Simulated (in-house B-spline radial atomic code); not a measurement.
Inner levels of rutherfordium as electrons are removed. A shift is the extra binding of the orbital against the neutral atom ([Rn] 5f14 6d2 7s2). Computed with an all-electron radial atomic-structure program (B-spline basis): non-relativistic Hartree-Fock, average of the configuration, point nuclei.

This level leaves out relativity, spin-orbit splitting included, which matters for heavy ions.

```csv
ion,configuration,shift of 5d (eV),shift of 4p (eV),shift of 6s (eV),radius of 5d (bohr),radius of 4p (bohr),radius of 6s (bohr),Σ<r²> (bohr²),change of density at nucleus (bohr⁻³)
Rf,[Rn] 5f14 6d2 7s2,0,0,0,0.69589,0.30824,1.4192,104.28,-
Rf+,[Rn] 5f14 6d1 7s2,9.2367,9.2453,9.0637,0.69601,0.30824,1.4095,84.057,13.095
Rf2+,[Rn] 5f14 7s2,20.072,20.112,19.554,0.6961,0.30823,1.3982,71.794,27.303
Rf3+,[Rn] 5f14 7s1,28.34,28.4,27.583,0.69604,0.30823,1.3992,57.222,12.122
Rf4+,[Rn] 5f14,37.345,37.433,36.265,0.69595,0.30823,1.3979,45.17,-8.412
Rf5+,[Rn] 5f13,58.352,60.185,53.331,0.69296,0.3082,1.3654,42.462,15.066
Rf6+,[Rn] 5f12,80.359,84.209,71.078,0.68976,0.30817,1.3353,40.065,39.991
Rf7+,[Rn] 5f11,103.28,109.42,89.455,0.6864,0.30812,1.3074,37.915,66.307
Rf8+,[Rn] 5f10,127.04,135.75,108.42,0.68289,0.30807,1.2814,35.963,93.95
Rf9+,[Rn] 5f9,151.59,163.15,127.95,0.67926,0.30801,1.2571,34.178,122.93
Rf10+,[Rn] 5f8,176.88,191.56,148.02,0.67554,0.30794,1.2343,32.531,153.2
```

Cost: 11 timed runs behind this needed 0.1 to 0.16 s of wall time each (median 0.14 s), on one thread (processor not recorded).
